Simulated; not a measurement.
The radon ion Rn4+, configuration [Hg] 6p2.

Calculated with a radial shooting solver on a logarithmic mesh with Libxc functionals: scalar-relativistic Kohn-Sham, BLYP, spin-unpolarised, spherical densities, point nucleus.

Energy parts (hartree):
total: -23554.0296
kinetic: 27035.1203
electron-nucleus: -58987.1182
Hartree: 8817.2421
exchange-correlation: -419.2738

Orbitals (lengths in bohr, moments of r in powers of bohr; r(90%) holds 90 % of the orbital's charge):
orbital  occ.  eigenvalue (hartree)   <1/r>      <r^2>  r(90%)
1s          2             -3627.376   109.5  0.0003147  0.0277
2s          2             -661.8483   25.75   0.004746  0.0985
2p          6             -561.2161   22.18   0.004118  0.0947
3s          2             -163.5250   9.526    0.03045   0.239
3p          6             -135.0854   8.506    0.03196   0.248
3d         10             -107.9031   7.949    0.02651   0.233
4s          2             -40.19788   4.127     0.1434   0.510
4p          6             -30.89075   3.680     0.1654   0.552
4d         10             -20.68766   3.318     0.1832   0.592
4f         14              -9.56635   2.952     0.1962   0.639
5s          2              -9.00558   1.794     0.6595    1.09
5p          6              -6.28447   1.546     0.8490    1.24
5d         10              -3.27531   1.231      1.295    1.57
6s          2              -2.27213  0.7443      3.387    2.47
6p          2              -1.64188  0.6102      4.892    2.98
6d          0              -0.98950  0.4420      9.150    4.10
7s          0              -0.94923  0.3645      13.85    4.91
5f          0              -0.90396  0.6121      5.308    3.36
7p          0              -0.74937  0.3131      19.08    5.78

The highest occupied level is 6p at -44.678 eV. Summed over all electrons, <r^2> = 42.34 bohr^2, which gives a Langevin (diamagnetic) susceptibility term of -33.5 x 10^-6 cm^3/mol.

The calculation behind this needed 0.24 s of wall time on one thread (processor not recorded).
